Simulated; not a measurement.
C₁₈H₁₈LaN₃O₆⁺, that is La(3-CNacac)3 with one electron fewer, relaxed as a doublet with UKS PBE-D4/def2-SVP, starting from the PBE-D4/def2-SVP geometry of the neutral singlet. Force threshold 0.03 eV/Å.

In the def2 sets La takes a core potential; there is no spin–orbit coupling. Single mean-field runs in def2-SVP are fitted with def2-universal-jkfit.

Start:

Cartesian coordinates in Å:
```
La 0.005 -0.001 -0.002
O 0.918 -0.948 -2.039
C 0.569 -1.234 -3.229
C 1.604 -1.846 -4.141
C -0.755 -0.999 -3.738
C -1.030 -1.360 -5.091
N -1.259 -1.656 -6.207
C -1.818 -0.421 -2.961
C -3.169 -0.224 -3.604
O -1.678 -0.065 -1.747
H 1.262 -2.835 -4.511
H 1.752 -1.217 -5.043
H 2.559 -1.958 -3.599
H -3.573 -1.191 -3.968
H -3.866 0.225 -2.875
H -3.084 0.428 -4.497
O 2.134 1.003 0.582
C 2.646 2.141 0.828
C 4.117 2.197 1.163
C 1.892 3.365 0.802
C 2.574 4.583 1.095
N 3.135 5.589 1.338
C 0.488 3.430 0.496
C -0.197 4.774 0.496
O -0.212 2.404 0.222
H 4.656 2.845 0.441
H 4.274 2.655 2.161
H 4.542 1.178 1.144
H 0.284 5.459 -0.232
H -1.265 4.648 0.245
H -0.098 5.263 1.488
O 0.517 -2.010 1.256
C 0.063 -2.706 2.220
C 0.825 -3.946 2.617
C -1.137 -2.366 2.937
C -1.550 -3.223 4.000
N -1.894 -3.929 4.877
C -1.942 -1.211 2.643
C -3.179 -0.955 3.469
O -1.662 -0.385 1.717
H 1.139 -3.887 3.680
H 0.178 -4.844 2.539
H 1.712 -4.062 1.970
H -2.919 -0.857 4.543
H -3.678 -0.035 3.116
H -3.878 -1.814 3.400
```

**Question.** Estimate the energy that the relaxation releases and the steps that it takes.

**Answer.** 1.2 kcal/mol, in 5 steps; 42 s on 2 threads of AMD EPYC 7R13 on a shared host and a share (18 GiB) of an NVIDIA H100 80GB HBM3. No frequencies were taken in this run, so the end may be a saddle point.

**Question.** Does the start keep its bonding and symmetry?

**Answer.** By distances, no bond broke or formed. The bond that changes most is C3–C5, from 1.44 to 1.45 Å (atoms count from 1). Point group D3 at the start, D3 at the end, both within 0.05 Å.

**Question.** Predict the relaxed structure.

**Answer.** 
```xyz
46

La    0.0035   -0.0006   -0.0015
O     0.9059   -0.9494   -2.0457
C     0.5811   -1.2441   -3.2352
C     1.6082   -1.8616   -4.1375
C    -0.7570   -1.0014   -3.7479
C    -1.0300   -1.3605   -5.0921
N    -1.2572   -1.6590   -6.2100
C    -1.8325   -0.4128   -2.9674
C    -3.1732   -0.2081   -3.6086
O    -1.6702   -0.0663   -1.7589
H     1.2586   -2.8476   -4.5085
H     1.7586   -1.2351   -5.0415
H     2.5640   -1.9800   -3.5981
H    -3.5807   -1.1736   -3.9747
H    -3.8730    0.2464   -2.8859
H    -3.0814    0.4399   -4.5051
O     2.1303    1.0152    0.5809
C     2.6632    2.1389    0.8266
C     4.1273    2.1942    1.1491
C     1.8965    3.3734    0.8035
C     2.5754    4.5839    1.0936
N     3.1397    5.5907    1.3351
C     0.4767    3.4434    0.5009
C    -0.2073    4.7785    0.5097
O    -0.2017    2.4074    0.2297
H     4.6604    2.8481    0.4278
H     4.2886    2.6518    2.1475
H     4.5588    1.1785    1.1259
H     0.2728    5.4659   -0.2178
H    -1.2767    4.6575    0.2643
H    -0.0993    5.2653    1.5013
O     0.5078   -2.0088    1.2658
C     0.0747   -2.7164    2.2243
C     0.8392   -3.9434    2.6253
C    -1.1396   -2.3722    2.9450
C    -1.5501   -3.2235    4.0020
N    -1.8918   -3.9314    4.8809
C    -1.9590   -1.2090    2.6487
C    -3.1947   -0.9596    3.4620
O    -1.6601   -0.3982    1.7214
H     1.1451   -3.8810    3.6905
H     0.1959   -4.8448    2.5485
H     1.7301   -4.0606    1.9843
H    -2.9390   -0.8612    4.5377
H    -3.7009   -0.0441    3.1098
H    -3.8869   -1.8246    3.3945
```
Bond lengths: 15 × C–C 1.42 to 1.50 Å; 6 × La–O 2.43 Å; 6 × C–O 1.27 Å; 3 × C–N 1.18 Å; 18 × C–H 1.10 to 1.11 Å.
